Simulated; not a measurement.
Compare A (`[CH3][Al]([CH3])[CH2]O`) with its isomer B (`CO[CH](C)[AlH2]`).

Gas-phase electronic energies from the program, PBE0-D4/def2-TZVP geometries. CBS: MP2 limit from def2 TZ/QZ plus the TZ coupled-cluster correction, frozen cores. Functionals use def2-TZVPP. B3LYP here is the variant with VWN-RPA as its local correlation; programs differ in this. One conformer a species, not always the lowest.

Q: Which isomer does CCSD(T)/CBS put lower? Give the gap. (Estimate.)

A: the program gave: A, by 29.9 kcal/mol.

Q: Give E(B) − E(A) in kcal/mol with B3LYP-D4, CCSD(T)/def2-TZVPP, CCSD/def2-TZVPP, ωB97M-V, HF/def2-TZVPP, MP2/def2-TZVPP, LDA (SPW92). (An estimate is asked.)

A: the program gave: B3LYP-D4 28.3, CCSD(T)/def2-TZVPP 28.6, CCSD/def2-TZVPP 28.5, ωB97M-V 29.7, HF/def2-TZVPP 25.3, MP2/def2-TZVPP 30.2, LDA (SPW92) 27.0. None reverses the order clearly.

Q: Does the order hold for the free energy at 298.15 K (harmonic terms from PBE0-D4)? (Best estimate.)

A: The calculation gave: Yes: G(B) − G(A) = +31.2 kcal/mol, for one conformer each. Modes under 60 cm⁻¹, often nearly free rotors, make the harmonic entropy too high.

Largest T1 diagnostic: 0.011.

Leaving LDA and LC-ωPBE aside and taking each functional with its dispersion term where it has one, the values, not all of them listed here, spread over 5.1 kcal/mol, from B97M-V to r2SCAN-D4. LDA lies −2.9 kcal/mol from PBE without D4. The D4 term adds −1.2 kcal/mol with B3LYP and −0.6 kcal/mol with PBE0; it sums over pairs of atoms, weighted by their polarisabilities, and B3LYP, whose exchange is more repulsive, gets the larger term.

Wall times of runs on species here (14 atoms): LC-wPBE/def2-TZVPP single point (2 runs), 1.9 to 4.1 s each; B3LYP-D4/def2-TZVPP single point (2 runs), 3.2 to 8 s each; wB97M-V/def2-TZVPP single point (2 runs), 7 to 14 s each; PBE0-D4/def2-TZVP vibrational analysis (2 runs), 2 to 4.5 min each. They ran on 4 threads of Intel Xeon Platinum 8259CL or Intel Xeon Platinum 8581C. The hosts were shared, so the times are rough. The program was a development build.
